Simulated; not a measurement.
`[CH3][AlH][SnH2][SiH3]` + `[OH][AlH2]` → `[AlH2][O][SnH2][SiH3]` + `[CH3][AlH2]`  (cleavage of the Sn–Al bond)

Calculated with an electronic-structure code (gas phase, PBE0-D4/def2-TZVP geometries, no zero-point term in ΔE). CCSD(T)/CBS adds triple-zeta CCSD(T) − MP2 to the extrapolated MP2 energy (def2 sets, frozen cores). This one scheme is used for every species. Functionals use def2-TZVPP. B3LYP here is the variant with VWN-RPA as its local correlation; programs differ in this. Elements past krypton have def2 core potentials. For Sn outer-core shells are correlated without core-valence functions, which leaves a few kJ/mol of doubt a bond. One conformer a species, not always the lowest.

`[CH3][AlH][SnH2][SiH3]`:

Z-matrix (Å, degrees):
```
C
Al 1 1.951
H 1 1.096 2 110.3
H 1 1.092 2 113.7 3 121.6
H 1 1.096 2 110.2 3 -117.0
Sn 2 2.663 1 120.9 3 -122.5
H 2 1.592 1 119.5 3 57.6
Si 6 2.567 2 113.0 1 -0.5
H 6 1.716 2 111.8 1 120.7
H 6 1.716 2 111.9 1 -121.7
H 8 1.488 6 112.4 2 -179.9
H 8 1.489 6 109.9 2 59.4
H 8 1.489 6 110.1 2 -59.2
```

`[OH][AlH2]`:

Z-matrix (Å, degrees):
```
Al
O 1 1.696
H 1 1.585 2 119.7
H 1 1.577 2 116.0 3 -180.0
H 2 0.956 1 123.4 3 -0.0
```

`[AlH2][O][SnH2][SiH3]`:

Z-matrix (Å, degrees):
```
Sn
O 1 1.962
Si 1 2.570 2 107.5
H 1 1.710 2 105.0 3 121.9
H 1 1.710 2 105.0 3 -121.9
Al 2 1.681 1 141.3 3 -1.9
H 3 1.488 1 109.6 2 -178.7
H 3 1.486 1 109.7 2 -58.9
H 3 1.485 1 109.8 2 61.4
H 6 1.590 2 118.5 1 -0.1
H 6 1.582 2 118.8 1 179.9
```

`[CH3][AlH2]`:

```xyz
7

C    -0.632   -0.634    0.008
Al    0.766    0.726    0.003
H    -0.861   -0.998    1.013
H    -1.561   -0.207   -0.391
H    -0.385   -1.491   -0.624
H     0.982    1.671    1.264
H     1.690    0.932   -1.274
```

```json
{"level": "PBE-D4", "ΔE (kJ/mol)": "34.6"}
{"level": "PBE0-D4", "ΔE (kJ/mol)": "35.8"}
{"level": "B3LYP-D4", "ΔE (kJ/mol)": "19.2"}
{"level": "ωB97X-V", "ΔE (kJ/mol)": "16.5"}
{"level": "PBE0", "ΔE (kJ/mol)": "36.8"}
{"level": "CCSD(T)/def2-TZVPP", "ΔE (kJ/mol)": "22.3"}
{"level": "MP2/def2-QZVPP", "ΔE (kJ/mol)": "22.0"}
{"level": "HF/CBS(def2)", "ΔE (kJ/mol)": "4.2"}
```

(1) What does CCSD(T)/CBS give? (Best estimate.)

Largest T1 diagnostic among the species: 0.014.

Results:

(1) Computed: +22.2 kJ/mol. The listed levels differ from it by 12.4, 13.6, -3.0, -5.7, 14.6, 0.1, -0.2, -18.0 kJ/mol.

In def2-TZVPP, CCSD(T) changes the Hartree–Fock value by +14.1 kJ/mol (the triples alone add −0.1 kJ/mol) and MP2 changes it by +15.1 kJ/mol.

CCSD(T)/CBS has its own doubt, a few kJ/mol and more with outer-core shells, so smaller differences from it don't rank the levels.

Wall-clock times of runs on species here (5 to 13 atoms): PBE-D4/def2-TZVPP single point (4 runs), 0.7 to 4.8 s each on 2 to 4 threads; B3LYP-D4/def2-TZVPP single point (4 runs), 0.85 to 10 s each on 2 to 4 threads; wB97X-V/def2-TZVPP single point (4 runs), 2.2 to 17 s each on 2 to 4 threads; PBE0-D4/def2-TZVP vibrational analysis (3 runs), 22 s to 3 min each on 2 to 4 threads; MP2/def2-QZVPP single point (2 runs), 39 to 43 s each on 4 threads; CCSD(T)/def2-QZVPP single point (2 runs), 30 s to 6.2 min each on 2 threads. They ran on Arm Neoverse N1 or Arm Neoverse V1 (where recorded). Some hosts were shared, and the program was a development build.
